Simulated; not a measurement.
Reactions of GeH₆Si (`[SiH3][GeH3]`).

Gas-phase electronic energies from the program, PBE0-D4/def2-TZVP geometries. CBS: MP2 limit from def2 TZ/QZ plus the TZ coupled-cluster correction, frozen cores. This one scheme is used for every species. Double bonds are as drawn, so ΔE can hold a change between cis and trans. Functionals use def2-TZVPP. B3LYP here is the variant with VWN-RPA as its local correlation; programs differ in this. Elements past krypton have def2 core potentials. For Ga, Ge, In outer-core shells are correlated without core-valence functions, which leaves a few kJ/mol of doubt a bond. Scalar relativity is left out up to krypton. Each species was taken in one conformer, which may not be the lowest.

```
                                                                     reaction  MP2/CBS(def2) (eV)  B3LYP-D4 (eV)  CCSD(T)/CBS(def2) (eV)
              `[SiH3][GeH3]` + `COC(F)F` → `CO[SiH2][GeH3]` + difluoromethane               -1.03          -0.95                   -0.95
                    `[SiH3][GeH3]` + `BCB(O)F` → `O[B](F)[GeH2][SiH3]` + `BC`                0.23           0.24                    0.23
                  `[SiH3][GeH3]` + `OC#C[SiH3]` → `[SiH3]C#C[O][GeH3]` + SiH₄               -0.32          -0.30                   -0.25
                        `[SiH3][GeH3]` + `N=C(N)O` → `N/C(O)=N\[SiH3]` + GeH₄               -0.57          -0.54                   -0.49
      `[SiH3][GeH3]` + `[CH3][AlH][BH]N` → `N[BH][GeH3]` + `[CH3][AlH][SiH3]`               -0.21          -0.20                   -0.21
     `[SiH3][GeH3]` + `[OH][In]([OH])[SH]` → `[OH][In]([SH])[O][SiH3]` + GeH₄               -0.96          -0.89                   -0.91
`[SiH3][GeH3]` + `CO[SiH2][NH][GeH3]` → `[SiH3][NH][GeH3]` + `CO[SiH2][GeH3]`                0.30           0.30                    0.31
          `[SiH3][GeH3]` + `C=C[NH][GaH2]` → `C=C[NH][GeH3]` + `[SiH3][GaH2]`                0.73           0.67                    0.70
                                `[SiH3][GeH3]` + `CNCS` → `CNCS[SiH3]` + GeH₄               -0.59          -0.53                   -0.51
                          `[SiH3][GeH3]` + `C=NC=N` → `C=N/C=N/[SiH3]` + GeH₄               -0.30          -0.25                   -0.21
```

Largest T1 diagnostic: 0.016, for `[OH][In]([OH])[SH]`.

Wall times of runs on species here (5 to 14 atoms): PBE0-D4/def2-TZVPP single point (27 runs), 0.45 to 15 s each on 2 to 4 threads, plus one NVIDIA H100 GPU for one of the runs; B3LYP-D4/def2-TZVPP single point (27 runs), 0.65 to 15 s each on 2 to 4 threads, plus one NVIDIA H100 GPU for one of the runs; CCSD(T)/def2-TZVPP single point (27 runs), 1 s to 11 min each on 2 to 4 threads, plus one NVIDIA H100 GPU for 2 of the runs; PBE0-D4/def2-TZVP vibrational analysis (21 runs), 7 s to 4.4 min each on 2 to 4 threads, plus one NVIDIA H100 GPU for one of the runs. They ran on various AMD EPYC, Arm Neoverse and Intel Xeon processors (where recorded). Some hosts and some GPUs were shared with other jobs. The program was a development build.
